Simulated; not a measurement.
Computed with an electronic-structure code on PBE0-D4/def2-TZVP structures; ΔE is electronic, products minus reactants. CBS: MP2 limit from def2 TZ/QZ plus the TZ coupled-cluster correction, frozen cores. This one scheme is used for every species. DFT in def2-TZVPP. Each species was taken in one conformer, which may not be the lowest.

Consider the substitution at a C–B bond: `OBCCO` + CH₃OH → `COCCO` + `BO`.

`OBCCO`:

Z-matrix (Å, degrees):
```
C
B 1 1.564
C 1 1.518 2 114.9
H 1 1.101 2 106.0 3 118.8
H 1 1.097 2 110.6 3 -126.5
O 2 1.355 1 119.1 3 144.3
H 2 1.207 1 121.7 3 -37.2
O 3 1.413 1 113.5 2 170.5
H 3 1.093 1 110.1 2 52.4
H 3 1.100 1 110.1 2 -65.2
H 6 0.960 2 113.3 1 177.5
H 8 0.961 3 108.1 1 56.2
```

CH₃OH:

Cartesian coordinates in Å:
```
C 0.096 0.099 0.328
O -0.766 -0.080 -0.772
H -0.488 0.569 1.119
H 0.943 0.756 0.094
H 0.487 -0.852 0.713
H -0.271 -0.492 -1.483
```

`COCCO`:

```xyz
13

C     1.810    0.526   -0.539
O     0.753    0.178    0.311
C    -0.499    0.204   -0.331
C    -1.519   -0.314    0.650
O    -1.240   -1.636    1.041
H     2.732    0.468    0.039
H     1.695    1.549   -0.923
H     1.879   -0.159   -1.395
H    -0.479   -0.437   -1.225
H    -0.754    1.228   -0.646
H    -2.508   -0.315    0.185
H    -1.554    0.358    1.520
H    -0.316   -1.650    1.313
```

`BO`:

Cartesian coordinates in Å:
```
B 0.153 -0.392 0.005
O 0.060 0.890 -0.399
H 0.983 -1.068 -0.528
H -0.574 -0.818 0.863
H -0.622 1.388 0.059
```

| level | ΔE (kcal/mol) |
| --- | --- |
| PBE0-D4 | 15.8 |
| ωB97M-V | 15.0 |
| CCSD(T)/def2-TZVPP | 14.5 |
| HF/CBS(def2) | 12.9 |

**Question.** What does CCSD(T)/CBS give? (Best estimate.)

**Answer.** The calculation gave: +15.5 kcal/mol. The listed levels differ from it by 0.3, -0.5, -1.0, -2.6 kcal/mol.

Largest T1 diagnostic among the species: 0.014.

In def2-TZVPP, CCSD(T) changes the Hartree–Fock value by +1.7 kcal/mol (the triples alone add −0.1 kcal/mol) and MP2 changes it by +2.5 kcal/mol.

CCSD(T)/CBS has its own doubt, a few kJ/mol and more with outer-core shells, so smaller differences from it don't rank the levels.

Wall-clock times of runs on species here (5 to 13 atoms): PBE0-D4/def2-TZVPP single point (4 runs), 0.65 to 4.1 s each on 2 to 4 threads; wB97M-V/def2-TZVPP single point (4 runs), 2.7 to 15 s each on 2 to 4 threads; CCSD(T)/def2-TZVPP single point (4 runs), 2.5 s to 2.4 min each on 2 to 4 threads, plus one NVIDIA H100 GPU for one of the runs; PBE0-D4/def2-TZVP vibrational analysis (2 runs), 13 to 29 s each on 2 threads. They ran on AMD EPYC 7R13 or Arm Neoverse V1 (where recorded). Some hosts and some GPUs were shared, so the times are rough. The program was a development build.
